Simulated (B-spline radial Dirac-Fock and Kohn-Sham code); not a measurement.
# Atomic SCF run for Cf

ΔSCF core binding energies without Breit or QED terms, calculated with a radial atomic solver. Keys: rel is the Hamiltonian (dirac, or spin-free x2c and nr, where L3 and M5 stand for the whole 2p and 3d shells), method is hf or an exchange,correlation pair (spin-unpolarised, also for the hole states), nuc the nuclear model, radius_factor scales its radius, rmax is the box in bohr, h the logarithmic mesh step, order the B-spline order, points the quadrature points per cell, c_factor scales the speed of light, and damp, ndamp, maxit and tol steer the iteration. The run stops when the commutator error falls below 10·tol·max(1, Z/10), or the numerical noise floor, and the energy has settled to about 1e-8 Ha; the virial ratio is −V/T.

Input (task.json):

```json
{"items": [{"Z": 98, "q": 0, "cfg": [[1, 0, 2], [2, 0, 2], [2, 1, 6], [3, 0, 2], [3, 1, 6], [3, 2, 10], [4, 0, 2], [4, 1, 6], [4, 2, 10], [4, 3, 14], [5, 0, 2], [5, 1, 6], [5, 2, 10], [5, 3, 10], [6, 0, 2], [6, 1, 6], [7, 0, 2]], "A": 251, "rrms": 5.8435, "do": "settings", "holes": ["K", "L3", "M5"],
  "settings": [{"rel": "dirac", "method": "hf", "nuc": "gauss", "radius_factor": 1.0, "rmax": 45.0, "h": 0.3, "order": 8, "points": 10, "c_factor": 0.8, "maxit": 60, "damp": 0.2, "ndamp": 3, "tol": 1e-08}]}]}
```

Command: `python xray2_run.py task.json out`

Ground-state iterations:

```
iter   energy (Ha)        error
   1   -36365.25746340  1.12e+01
   2   -36342.05568366  9.10e-01
   3   -36365.88410311  9.08e-01
   4   -36347.60085430  8.89e-01
   5   -36356.86373943  1.18e+00
   6   -36378.66290527  3.93e-01
   7   -36382.38890552  6.93e-02
   8   -36382.47419095  2.89e-02
   9   -36382.49854762  1.10e-02
  10   -36382.50102084  5.67e-03
  11   -36382.50200749  1.27e-03
  12   -36382.50204534  2.42e-04
  13   -36382.50204700  1.91e-05
  14   -36382.50204702  4.26e-06
  15   -36382.50204702  3.69e-07
```

The ground state converged in 15 iterations, with total energy -36382.50205 Ha, virial ratio 1.59699 and highest orbital energy -4.17 eV. ΔSCF binding energies: K (1s) 157315.8 eV, L3 (2p3/2) 20010.4 eV, M5 (3d5/2) 4155.4 eV.
